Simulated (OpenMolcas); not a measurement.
Pa3+ in Cs2NaYF6: curves along the breathing mode

Pa3+ with its 6 nearest fluoride ions, on the Y site of Cs2NaYF6 (a = 9.075 Å, distance in the model lattice 2.178 Å). The rest of the host is ab initio model potentials to 7.6 Å, with orthogonalisation functions on the cations behind the ligands, and point charges beyond; the distance is set by hand and nothing relaxes. Ligand basis ANO-RCC-VDZP.

```
Program             : OpenMolcas 26.06
Method              : CASSCF
Basis               : ANO-RCC-VDZP [8s7p5d3f1g]
Scalar Hamiltonian  : DKH2, point nucleus
Active space        : 2 electrons in 7 orbitals (5f)
State averaging     : 2S+1 = 3 even, 21 roots; 2S+1 = 1 even, 27 roots kept (CI in the orbitals of an earlier block)
Spin-orbit coupling : RASSI with atomic mean-field integrals over the reference wave functions
```

Spin-free energies (labels of O, the rotations of Oh) in cm-1 above the lowest fitted minimum, as all ligands move together:

| R (Å) | 3T1 | 3T1(2) | 3T2 | 3E | 1A1 | 1E | 1T1 |
| --- | --- | --- | --- | --- | --- | --- | --- |
| 2.189 | 6890 | 8870 | 10130 | 12370 | 10960 | 12700 | 12440 |
| 2.239 | 2210 | 4110 | 5050 | 6900 | 6770 | 7830 | 7810 |
| 2.29 | 160 | 2000 | 2660 | 4210 | 5090 | 5640 | 5780 |
| 2.34 | 460 | 2260 | 2680 | 3990 | 5650 | 5850 | 6090 |
| 2.391 | 2840 | 4610 | 4830 | 5940 | 8230 | 8160 | 8460 |
| 2.441 | 7030 | 8740 | 8820 | 9770 | 12530 | 12300 | 12630 |

Cubic fits give the following; the wavenumber is harmonic, with the mass of all moving ligands, small differences in it between states hang on the degree of the fit, a number in brackets counts states of one label, and the table is a selection of at most 14 states with clean curves.

```json
{"State": "3T1", "R0 (Å)": "2.308", "Breathing mode (cm-1)": "513", "Minimum (cm-1)": "0"}
{"State": "3T1(2)", "R0 (Å)": "2.309", "Breathing mode (cm-1)": "513", "Minimum (cm-1)": "1830"}
{"State": "3T2", "R0 (Å)": "2.314", "Breathing mode (cm-1)": "515", "Minimum (cm-1)": "2380"}
{"State": "3E", "R0 (Å)": "2.319", "Breathing mode (cm-1)": "517", "Minimum (cm-1)": "3790"}
{"State": "1A1", "R0 (Å)": "2.301", "Breathing mode (cm-1)": "506", "Minimum (cm-1)": "5020"}
{"State": "1E", "R0 (Å)": "2.310", "Breathing mode (cm-1)": "515", "Minimum (cm-1)": "5440"}
{"State": "1T1", "R0 (Å)": "2.308", "Breathing mode (cm-1)": "511", "Minimum (cm-1)": "5630"}
{"State": "3T2(2)", "R0 (Å)": "2.318", "Breathing mode (cm-1)": "517", "Minimum (cm-1)": "7260"}
{"State": "3T1(3)", "R0 (Å)": "2.322", "Breathing mode (cm-1)": "519", "Minimum (cm-1)": "7530"}
{"State": "1T2", "R0 (Å)": "2.317", "Breathing mode (cm-1)": "516", "Minimum (cm-1)": "8380"}
{"State": "3A2", "R0 (Å)": "2.321", "Breathing mode (cm-1)": "517", "Minimum (cm-1)": "8460"}
{"State": "1T2(2)", "R0 (Å)": "2.308", "Breathing mode (cm-1)": "515", "Minimum (cm-1)": "14430"}
{"State": "1E(2)", "R0 (Å)": "2.316", "Breathing mode (cm-1)": "516", "Minimum (cm-1)": "17740"}
{"State": "1A1(2)", "R0 (Å)": "2.314", "Breathing mode (cm-1)": "518", "Minimum (cm-1)": "18090"}
```

For an f ion spin-orbit coupling outweighs the ligand field, so these spin-free curves are not those of observable levels.

Without dynamic correlation the ligand-field splitting of an f shell can come out too small, at times by half. No measured value stands beside these numbers.

Time and hardware: 6 timed runs behind this (inputs of 15 atoms) needed 40 to 41 s of wall time each (median 40 s), on one thread of Arm Neoverse V1. Launch command: `OMP_NUM_THREADS=1 MOLCAS_MEM=2457 MOLCAS_PROJECT=a pymolcas a.inp > a.log`. The machines were shared with other jobs.
